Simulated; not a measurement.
Values are calculated unless marked as measured or tabulated.
Exchange energies: the exact (Fock) value of the Kohn-Sham orbitals and density-functional approximations, as 100 (|E| - |E exact|)/|E exact|, negative where the magnitude is too small. Species: Al+ [Ne] 3s2; Ac2+ [Rn] 7s1; Ac+ [Rn] 7s2. Level of theory: non-relativistic Kohn-Sham, exchange-only B88, spin-polarised, spherical densities, point nucleus (a radial shooting solver on a logarithmic mesh with Libxc functionals). Every spin shell is full or empty, so the densities are truly spherical. Functionals are evaluated on that one density, not self-consistently.

[
 {"functional": "exact (hartree)", "Al+": "-17.8472", "Ac2+": "-408.037", "Ac+": "-408.150"},
 {"functional": "LDA", "Al+": "-8.41", "Ac2+": "-3.67", "Ac+": "-3.67"},
 {"functional": "PBE", "Al+": "-0.41", "Ac2+": "-0.38", "Ac+": "-0.37"},
 {"functional": "PBEsol", "Al+": "-3.57", "Ac2+": "-1.76", "Ac+": "-1.76"},
 {"functional": "RPBE", "Al+": "+0.24", "Ac2+": "-0.27", "Ac+": "-0.27"},
 {"functional": "PW91", "Al+": "0.00", "Ac2+": "0.00", "Ac+": "+0.01"},
 {"functional": "PW86", "Al+": "+0.76", "Ac2+": "-0.46", "Ac+": "-0.46"},
 {"functional": "WC", "Al+": "-1.60", "Ac2+": "-0.63", "Ac+": "-0.63"},
 {"functional": "AM05", "Al+": "-7.26", "Ac2+": "-3.49", "Ac+": "-3.49"},
 {"functional": "B86b", "Al+": "+0.25", "Ac2+": "-0.05", "Ac+": "-0.04"},
 {"functional": "APBE", "Al+": "+0.80", "Ac2+": "+0.19", "Ac+": "+0.19"},
 {"functional": "TPSS", "Al+": "+0.39", "Ac2+": "-0.49", "Ac+": "-0.49"},
 {"functional": "revTPSS", "Al+": "-0.25", "Ac2+": "-0.93", "Ac+": "-0.93"},
 {"functional": "Tao-Mo", "Al+": "+0.10", "Ac2+": "-0.87", "Ac+": "-0.87"},
 {"functional": "TASK", "Al+": "-2.99", "Ac2+": "-1.79", "Ac+": "-1.80"},
 {"functional": "MVS", "Al+": "-0.18", "Ac2+": "+0.02", "Ac+": "+0.02"}
]

Timing: 3 timed runs behind this took 0.18 to 0.46 s of wall time each, on one thread of Arm Neoverse N1. The hosts were shared, so the times are rough.
